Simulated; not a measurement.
C7H14O (`CCCCCCC=O`). The species carries charge 0 and has multiplicity 1.

Cartesian coordinates in Å:
```
C -0.676 -2.120 -2.336
C -0.237 -1.909 -0.898
C 0.198 -0.480 -0.615
C 0.626 -0.267 0.828
C 1.171 1.124 1.127
C 0.169 2.252 0.878
C -1.041 2.107 1.749
O -2.173 2.032 1.357
H 0.135 -1.891 -3.033
H -1.520 -1.473 -2.588
H -0.984 -3.153 -2.515
H 0.586 -2.592 -0.658
H -1.057 -2.173 -0.220
H -0.627 0.196 -0.864
H 1.027 -0.214 -1.284
H 1.395 -1.004 1.087
H -0.225 -0.479 1.488
H 1.503 1.166 2.170
H 2.061 1.310 0.517
H -0.150 2.300 -0.164
H 0.640 3.210 1.132
H -0.822 2.057 2.841
```

(1) Give the diagnostics of a CCSD(T)/def2-TZVPP run (frozen core). (Best estimate.)

Answers

(1) The program gave: T1 = 0.0112, largest single amplitude 0.012, largest double 0.014, (T) share of the correlation energy 3.9 %, 9 CCSD cycles. The RHF solution is stable towards an unrestricted one. T1 lies under the customary mark of 0.02 for closed shells.
